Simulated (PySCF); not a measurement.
Molecule: `O=C1CC=C1C(Cl)Cl`, C5H4Cl2O.

Geometry (Å), atoms numbered from 1 in this order:
```xyz
12

O    -0.774    2.099    0.821
C    -0.735    1.008    0.345
C    -1.771    0.032   -0.254
C    -0.577   -0.876   -0.430
C     0.318   -0.015    0.087
C     1.777   -0.015    0.308
Cl    2.605    0.554   -1.181
Cl    2.365   -1.645    0.720
H    -2.534   -0.311    0.443
H    -2.245    0.376   -1.171
H    -0.499   -1.872   -0.827
H     2.070    0.665    1.111
```

Frames of a GFN2-xTB Langevin trajectory at 400 K; GIAO PBE0/pcSseg-1 shieldings in PySCF 2.14, gas phase, non-relativistic; equivalent atoms averaged within each frame.

References, each an isolated molecule treated in the same way: H2O for 17O (σref 336.08); 13C (σref 186.93), 1H (σref 31.72) vs TMS; 35Cl (σref 949.78) against HCl. The references are static minima.

How do the shifts (ppm) fluctuate along the trajectory?

Results:


```
         time (fs)     O1     C2     C4     C5    C6    C3  Cl7/Cl8   H11   H12  H9/H10
               250  623.0  190.9  184.9  165.3  71.7  48.6      295  9.11  6.29    2.72
               425  586.9  183.5  180.8  162.4  73.2  42.7      322  8.53  7.46    2.19
               625  554.9  189.7  156.7  172.2  61.2  58.9      343  7.99  4.42    3.44
               800  577.6  181.7  168.2  160.8  88.1  59.5      371  8.12  7.26    3.45
              1000  651.5  194.2  171.8  163.3  85.4  40.8      372  8.72  6.89    2.87
    mean of frames  598.8  188.0  172.5  164.8  75.9  50.1      341  8.49  6.46    2.93
standard deviation   38.3    5.2   11.1    4.5  10.9   8.8       33  0.45  1.23    0.53
```

5 frames give an uncertainty of the mean of about the standard deviation over 2.2 at best, since frames this close in time may not be independent; classical motion lacks zero-point vibration, and the reference would need the same averaging.

Time and hardware: 5 timed runs behind this (PBE0/pcSseg-1 NMR shielding; inputs of 12 atoms) took 50 to 64 s of wall time each (median 54 s), on one thread of AMD EPYC. The hosts were shared with other jobs.
